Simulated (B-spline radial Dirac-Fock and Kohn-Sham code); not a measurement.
**Electron momentum distribution of Hs⁹⁹⁺: Compton profiles**

System: the Hs⁹⁹⁺ ion, [He] 2s2 2p5 (predicted ground configuration).

Input file task.json (cfg lists n, l and occupation; rrms is the nuclear radius in fm):

```json
{"items": [{
  "Z": 108,
  "q": 99,
  "cfg": [[1, 0, 2], [2, 0, 2], [2, 1, 5]],
  "A": 269,
  "rrms": 5.9666,
  "do": ["scatter"],
  "s": [0.0, 0.05, 0.1, 0.15, 0.2, 0.25, 0.3, 0.35, 0.4, 0.45, 0.5, 0.6, 0.7, 0.8, 0.9, 1.0, 1.1, 1.2, 1.4, 1.6, 1.8, 2.0, 2.5, 3.0, 3.5, 4.0, 5.0, 6.0],
  "pz": [0, 0.1, 0.2, 0.3, 0.4, 0.5, 0.6, 0.8, 1.0, 1.2, 1.4, 1.6, 1.8, 2.0, 2.5, 3.0, 4.0, 5.0, 7.0, 10.0, 15.0, 20.0, 30.0, 40.0, 60.0, 100.0],
  "hv_scatter": [1000, 5000, 8047.8, 20000, 30000, 50000, 500000, 1000000]
}]}
```

Command: `python xray_run.py task.json out`

Method: the impulse approximation on relativistic Hartree-Fock (Dirac-Fock) wave functions, averaged over the configuration. Computed with a radial B-spline solver. pz is in atomic units of momentum; subshell profiles are per electron, for a selection of subshells; open shells are spread over both j values by their weights.

| pz | J total | J 1s1/2 | J 2s1/2 | J 2p1/2 | J 2p3/2 |
| --- | --- | --- | --- | --- | --- |
| 0 | 0.1080 | 0.00559 | 0.0201 | 0.00940 | 0.0123 |
| 1.8 | 0.1077 | 0.00558 | 0.0200 | 0.00940 | 0.0123 |
| 2 | 0.1077 | 0.00558 | 0.0200 | 0.00940 | 0.0123 |
| 2.5 | 0.1075 | 0.00558 | 0.0199 | 0.00940 | 0.0123 |
| 3 | 0.1073 | 0.00558 | 0.0198 | 0.00940 | 0.0123 |
| 4 | 0.1068 | 0.00557 | 0.0196 | 0.00940 | 0.0123 |
| 5 | 0.1062 | 0.00556 | 0.0193 | 0.00940 | 0.0123 |
| 7 | 0.1045 | 0.00554 | 0.0185 | 0.00939 | 0.0122 |
| 10 | 0.1009 | 0.00549 | 0.0169 | 0.00935 | 0.0121 |
| 15 | 0.09262 | 0.00538 | 0.0137 | 0.00919 | 0.0117 |
| 20 | 0.08210 | 0.00523 | 0.0103 | 0.00884 | 0.0109 |
| 30 | 0.05913 | 0.00483 | 0.00479 | 0.00754 | 0.00819 |
| 40 | 0.03981 | 0.00435 | 0.00188 | 0.00580 | 0.00531 |
| 60 | 0.01832 | 0.00331 | 0.000507 | 0.00285 | 0.00178 |
| 100 | 0.005951 | 0.00171 | 0.000412 | 0.000629 | 0.000195 |

J(0) = 0.1080. The 2p3/2 subshell gives the largest part, 38 %.

Mean momentum ⟨p⟩ by subshell (a.u.): 1s1/2 160, 2s1/2 57.3, 2p1/2 72.8, 2p3/2 51.3.
